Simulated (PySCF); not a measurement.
Order these species by their calculated properties.

Each SMILES stands for a single optimised conformer of the isolated species (atoms past krypton carry core potentials, spin–orbit coupling is left out); the electronic structure was computed with PySCF and density fitting.

Dipoles, sizes and rotational constants follow the conformer. The torsions of the flexible species, by atom-mapped SMILES:
- `[CH2:1]=[CH:2][SiH:3]([CH:4]=[CH2:5])[CH:6]=[CH2:7]`: C1–C2–Si3–C4 106°, C2–Si3–C4–C5 -13°, C2–Si3–C6–C7 107°
- `[BH3-:1][PH2+:2][c:3]1[cH:4][cH:5][cH:6][cH:7][cH:8]1`: B1–P2–C3–C4 -88°
- `[O:1]=[S@:2]1[CH2:3][CH2:4][CH:5]=[C:6]1[c:7]1[cH:8][cH:9][cH:10][cH:11][cH:12]1`: C5–C6–C7–C8 140°

Question: Rank by HOMO–LUMO gap, highest first (PBE0/def2-SVPD at PBE0-D3(BJ)/def2-SVP geometries).
A. `[CH2]=[Ta]([Cl])([Cl])[Cl]`
B. `N#[C][Ge]([C]#N)([C]#N)[C]#N`
C. `C=C[SiH](C=C)C=C`
D. `c1c(cccc1)[PH2+][BH3-]`
E. `[NH]=[Ta]([OH])([OH])[OH]`

Answer: B (8.56 eV), E (7.56 eV), C (7.31 eV), D (6.49 eV), A (4.14 eV).

Q: Give the two extremes of that set in kcal/mol.

A: `[CH2]=[Ta]([Cl])([Cl])[Cl]`: 95 kcal/mol; `N#[C][Ge]([C]#N)([C]#N)[C]#N`: 197 kcal/mol.

Question: Rank by lowest triplet excitation (Tamm–Dancoff), highest first (TDA PBE0/def2-SVPD at PBE0-D3(BJ)/def2-SVP geometries).
A. `[BH3-][PH2+]c1ccccc1`
B. `[NH]=[Ta]([OH])([OH])[OH]`
C. `N#[C][Ge]([C]#N)([C]#N)[C]#N`
D. `[CH2]=[Ta]([Cl])([Cl])[Cl]`
E. `C=C[SiH](C=C)C=C`

Answer: C (5.56 eV), B (5.19 eV), E (4.18 eV), A (3.97 eV), D (2.07 eV).

Q: Give the two extremes of that set in kJ/mol.

A: `[CH2]=[Ta]([Cl])([Cl])[Cl]`: 200 kJ/mol; `N#[C][Ge]([C]#N)([C]#N)[C]#N`: 537 kJ/mol.

Question: Rank by HOMO energy, lowest first (PBE0/def2-SVPD at PBE0-D3(BJ)/def2-SVP geometries).
A. `N#[C][Ge]([C]#N)([C]#N)[C]#N`
B. `c1cccc(c1)[PH2+][BH3-]`
C. `[CH2]=[Ta]([Cl])([Cl])[Cl]`
D. `[NH]=[Ta]([OH])([OH])[OH]`

Answer: A (-11.39 eV), D (-7.81 eV), B (-7.67 eV), C (-7.09 eV).

Question: Rank by smallest rotational constant, lowest first (PBE0-D3(BJ)/def2-SVP).
A. `O=[S@]1CCC=C1C1=CC=CC=C1`
B. `[CH2]=[Ta]([Cl])([Cl])[Cl]`
C. `[BH3-][PH2+]c1ccccc1`
D. `[H][In]([H])([H])<-[O](C)C`

Answer: A (0.445 GHz), C (0.910 GHz), B (0.984 GHz), D (1.527 GHz).

Q: Give the two extremes of that set in cm⁻¹.

A: `O=[S@]1CCC=C1c1ccccc1`: 0.0149 cm⁻¹; `[H][In]([H])([H])<-[O](C)C`: 0.0509 cm⁻¹.

Question: Rank by dipole moment, highest first (PBE0/def2-SVPD at PBE0-D3(BJ)/def2-SVP geometries).
A. `N#[C][Ge]([C]#N)([C]#N)[C]#N`
B. `[BH3-][PH2+]c1ccccc1`
C. `[CH2]=[Ta]([Cl])([Cl])[Cl]`
D. `C=C[SiH](C=C)C=C`

Answer: B (4.87 D), C (0.96 D), D (0.78 D), A (0.00 D).

Q: By how much do the two ends of that ranking differ?

A: By 4.87 D, between `[BH3-][PH2+]c1ccccc1` and `N#[C][Ge]([C]#N)([C]#N)[C]#N`.

Question: Rank by lowest singlet excitation, highest first (TDDFT PBE0/def2-SVPD at PBE0-D3(BJ)/def2-SVP geometries).
A. `[NH]=[Ta]([OH])([OH])[OH]`
B. `C=C[SiH](C=C)C=C`
C. `N#[C][Ge]([C]#N)([C]#N)[C]#N`
D. `[CH2]=[Ta]([Cl])([Cl])[Cl]`

Answer: C (6.69 eV), B (6.24 eV), A (5.92 eV), D (2.40 eV).

Wall times: PBE0-D3(BJ)/def2-SVP geometry optimisation (4 runs, 7 to 22 atoms), 41 s to 3.2 min each on 1 to 2 threads; TDDFT PBE0/def2-SVPD (5 runs, 7 to 18 atoms), 16 s to 4.2 min each on one thread. They ran on AMD EPYC 7R43 or Arm Neoverse V1 (where recorded). This isn't a like-for-like benchmark. Some hosts were shared with other jobs.
